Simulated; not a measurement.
Reactions of BFH2Zn (`[BH2][Zn][F]`).

Program: an electronic-structure code. Geometries: PBE0-D4/def2-TZVP. ΔE: electronic, gas phase. CCSD(T)/CBS is the MP2 limit (def2-TZVPP, def2-QZVPP) plus CCSD(T) − MP2 in def2-TZVPP, frozen cores. This one scheme is used for every species. Double bonds are as drawn, so ΔE can hold a change between cis and trans. DFT in def2-TZVPP. Elements past krypton have def2 core potentials. For Sn outer-core shells are correlated without core-valence functions, which leaves a few kJ/mol of doubt a bond. Scalar relativity is left out up to krypton. Each species was taken in one conformer, which may not be the lowest. Close contacts that the SMILES don't draw, and that count in the energies: Cl···B 2.15 Å in `BC(F)Cl`.

```
                                                                                   reaction  B2PLYP (kJ/mol)  CCSD(T)/CBS(def2) (kJ/mol)
                                              `[BH2][Zn][F]` + `CF` → `F[CH2][Zn][F]` + BH₃               31                          31
`[BH2][Zn][F]` + `[CH3][Sn]([F])([F])[SiH3]` → `[BH2][Zn][SiH3]` + `[CH3][Sn]([F])([F])[F]`               57                          56
                              `[BH2][Zn][F]` + `C#CB[SiH2]C` → `C#[C][Zn][F]` + `BB[SiH2]C`                2                           0
                          `[BH2][Zn][F]` + `CC[SiH](O)F` → `[BH2][Zn][CH2]C` + `O[SiH](F)F`              -29                         -29
                        `[BH2][Zn][F]` + `NC1O[SiH2]O1` → `[BH2][Zn][NH2]` + `FC1O[SiH2]O1`               73                          76
                        `[BH2][Zn][F]` + `CC(C)OC(C)(C)C` → `CC(C)[O][Zn][F]` + `BC(C)(C)C`              -84                         -84
                             `[BH2][Zn][F]` + `O[Si](O)(O)O` → `BO[Si](O)(O)O` + `[F][ZnH]`             -146                        -141
                                     `[BH2][Zn][F]` + `BC(F)Cl` → `B[CH](Cl)[Zn][F]` + `BF`             -248                        -254
                    `[BH2][Zn][F]` + `C/C=C(\F)[SiH3]` → `[CH3][Zn][F]` + `B/C=C(\F)[SiH3]`              -63                         -60
                                     `[BH2][Zn][F]` + `BC[SiH3]` → `BBC[SiH3]` + `[F][ZnH]`               -4                          -4
```

Largest T1 diagnostic: 0.018, for `[F][ZnH]`.

Wall times of runs on species here (3 to 24 atoms): PBE0-D4/def2-TZVPP single point (30 runs), 0.3 to 11 s each on 2 to 4 threads, plus one NVIDIA H100 GPU for 2 of the runs; MP2/def2-QZVPP single point (16 runs), 3.4 to 58 s each on 2 to 4 threads, plus one NVIDIA H100 GPU for 2 of the runs; PBE0-D4/def2-TZVP relaxation (30 runs), 1.9 s to 1.8 min each on 2 to 4 threads, plus one NVIDIA H100 GPU for 3 of the runs; CCSD(T)/def2-TZVPP single point (20 runs), 0.8 s to 18 min each on 2 to 4 threads, plus one NVIDIA H100 GPU for 3 of the runs. They ran on various AMD EPYC, Arm Neoverse and Intel Xeon processors (where recorded). Some hosts and some GPUs were shared with other jobs. The program was a development build.
